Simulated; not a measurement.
Correlation energies from several functionals, in hartree. Species: Re [Xe] 4f14 5d5 6s2; Tc7+ [Kr]; Rb+ [Kr]; Mo+ [Kr] 4d5. Calculated with a radial shooting solver on a logarithmic mesh with Libxc functionals: non-relativistic Kohn-Sham, LDA (Slater exchange, Perdew-Wang correlation), spin-polarised, spherical densities, point nucleus. Every spin shell is full or empty, so the densities are truly spherical. Functionals are evaluated on that one density, not self-consistently.

| functional | Re | Tc7+ | Rb+ | Mo+ |
|---|---|---|---|---|
| PW92 | -7.6682 | -3.5976 | -3.3263 | -3.7975 |
| VWN5 | -7.7004 | -3.6136 | -3.3412 | -3.8152 |
| PZ | -7.6681 | -3.5968 | -3.3244 | -3.7902 |
| Wigner | -3.9498 | -1.9512 | -1.9185 | -2.0750 |
| Chachiyo | -7.5778 | -3.5525 | -3.2788 | -3.7415 |
| PBEsol | -5.0208 | -2.1703 | -2.0446 | -2.3570 |
| LYP | -3.9935 | -1.8635 | -1.7734 | -1.9985 |
| P86 | -5.0391 | -2.1758 | -2.0360 | -2.3480 |
| AM05 | -7.2160 | -3.3356 | -3.0759 | -3.5266 |
| OP (B88) | -3.9002 | -1.8199 | -1.7160 | -1.9310 |
| TPSS | -4.4719 | -1.9032 | -1.7941 | -2.0710 |
| revTPSS | -4.5131 | -1.9256 | -1.8204 | -2.0977 |
| r2SCAN | -4.5570 | -1.9071 | -1.7993 | -2.0869 |
| Tao-Mo | -4.3698 | -1.8239 | -1.7123 | -1.9904 |

Run times: 4 timed runs behind this needed 0.25 to 0.43 s of wall time each, on one thread (processor not recorded).
